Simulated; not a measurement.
Gas-phase electronic energies from the program, PBE0-D4/def2-TZVP geometries. CCSD(T)/CBS adds triple-zeta CCSD(T) − MP2 to the extrapolated MP2 energy (def2 sets, frozen cores). This one scheme is used for every species. DFT in def2-TZVPP. Each species was taken in one conformer, which may not be the lowest.

Reaction (substitution at a C–Si bond): `C[SiH2]S[SiH2]F` + `OC1(F)C=C1` → `COC1(F)C=C1` + `F[SiH2]S[SiH3]`

`C[SiH2]S[SiH2]F`:

Cartesian coordinates in Å:
```
C 0.759 -1.561 0.787
Si 0.849 -0.536 -0.763
S -1.112 0.065 -1.427
Si -1.390 1.714 -0.141
F -1.420 1.252 1.393
H 1.761 -1.877 1.092
H 0.313 -0.983 1.599
H 0.149 -2.452 0.625
H 1.414 -1.309 -1.898
H 1.660 0.691 -0.543
H -0.280 2.687 -0.253
H -2.703 2.309 -0.471
```

`OC1(F)C=C1`:

Cartesian coordinates in Å:
```
O -0.598 -1.463 0.063
C 0.206 -0.357 -0.052
F 1.446 -0.762 -0.516
C 0.111 0.755 0.863
C -0.248 0.986 -0.374
H -0.528 -1.972 -0.751
H 0.236 1.126 1.868
H -0.625 1.689 -1.100
```

`COC1(F)C=C1`:

Z-matrix (Å, degrees):
```
C
O 1 1.414
H 1 1.097 2 110.9
H 1 1.089 2 106.8 3 -118.8
H 1 1.093 2 111.3 3 121.9
C 2 1.364 1 113.8 3 -58.0
C 6 1.446 2 122.2 1 147.3
F 6 1.385 2 109.2 1 -67.0
C 6 1.457 2 125.3 1 81.8
H 7 1.078 6 147.7 2 68.7
H 9 1.078 6 149.3 2 -74.9
```

`F[SiH2]S[SiH3]`:

Cartesian coordinates in Å:
```
F -0.783 -1.940 0.848
Si 0.671 -1.293 0.700
S 0.620 0.793 1.039
Si -0.599 1.370 -0.632
H 1.549 -1.867 1.742
H 1.131 -1.604 -0.671
H -0.211 2.758 -0.979
H -2.037 1.326 -0.274
H -0.341 0.456 -1.773
```

```json
{"level": "ωB97X-V", "ΔE (kcal/mol)": "21.2"}
{"level": "r2SCAN", "ΔE (kcal/mol)": "22.6"}
```

**Question.** What does CCSD(T)/CBS give? (Estimate.)

**Answer.** The program gave: +22.6 kcal/mol. The listed levels differ from it by -1.4, 0.0 kcal/mol.

Largest T1 diagnostic among the species: 0.012.

In def2-TZVPP, CCSD(T) changes the Hartree–Fock value by +2.6 kcal/mol (the triples alone add +0.1 kcal/mol) and MP2 changes it by +4.2 kcal/mol.

CCSD(T)/CBS has its own doubt, a few kJ/mol and more with outer-core shells, so smaller differences from it don't rank the levels.

Wall times of runs on species here (8 to 12 atoms): PBE0-D4/def2-TZVPP single point (4 runs), 2.3 to 7.5 s each on 2 to 4 threads; wB97X-V/def2-TZVPP single point (4 runs), 6.5 to 16 s each on 2 to 4 threads; PBE0-D4/def2-TZVP relaxation (4 runs), 23 s to 2 min each on 2 to 4 threads; CCSD(T)/def2-TZVPP single point (4 runs), 5.5 s to 3.7 min each on 2 to 4 threads, plus one NVIDIA H100 GPU for one of the runs; PBE0-D4/def2-TZVP vibrational analysis (3 runs), 89 s to 8.5 min each on 2 to 4 threads. The processor was Arm Neoverse V2 (where recorded). Some hosts and some GPUs were shared, so the times are rough. The program was a development build.
